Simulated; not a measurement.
Values are calculated unless marked as measured or tabulated.
Neutral dysprosium, configuration [Xe] 4f10 5f2 (not the ground configuration). Level of theory: scalar-relativistic Kohn-Sham, PBEsol, spin-unpolarised, spherical densities, finite nucleus; Fermi nuclear charge, rms radius 5.2218 fm (a radial shooting solver on a logarithmic mesh with Libxc functionals).

Normalised radial functions P(r) = r R(r), r in bohr:

r              4p       5f
0.004931   0.0433   0.0000
0.006956   0.0760   0.0000
0.009733   0.1287   0.0000
0.01373    0.2131   0.0000
0.01921    0.3303   0.0000
0.0271     0.4753   0.0000
0.03823    0.5958   0.0001
0.05349    0.5852   0.0004
0.07546    0.3058   0.0013
0.1056    -0.2547   0.0033
0.1489    -0.8165   0.0076
0.2084    -0.7576   0.0149
0.294      0.2027   0.0246
0.4147     1.3120   0.0326
0.5803     1.4909   0.0338
0.8186     0.8411   0.0265
1.145      0.2539   0.0131
1.616      0.0351  -0.0062
2.261      0.0020  -0.0335
3.189      0.0000  -0.0788
4.499      0.0000  -0.1530
6.295      0.0000  -0.2538
8.88       0.0000  -0.3288
12.43      0.0000  -0.2943
17.53      0.0000  -0.1392
24.53      0.0000  -0.0337
34.6       0.0000  -0.0035

4p: eigenvalue -299.46 eV, 2 radial nodes at r = 0.0920, 0.278 bohr, <r> = 0.562 bohr, 90 % of the charge inside 0.818 bohr. 5f: eigenvalue -0.622 eV, 1 radial node at r = 1.46 bohr, <r> = 10.8 bohr, 90 % of the charge inside 15.7 bohr.

Run time: the calculation behind this took 0.16 s (wall time) on one thread (processor not recorded).
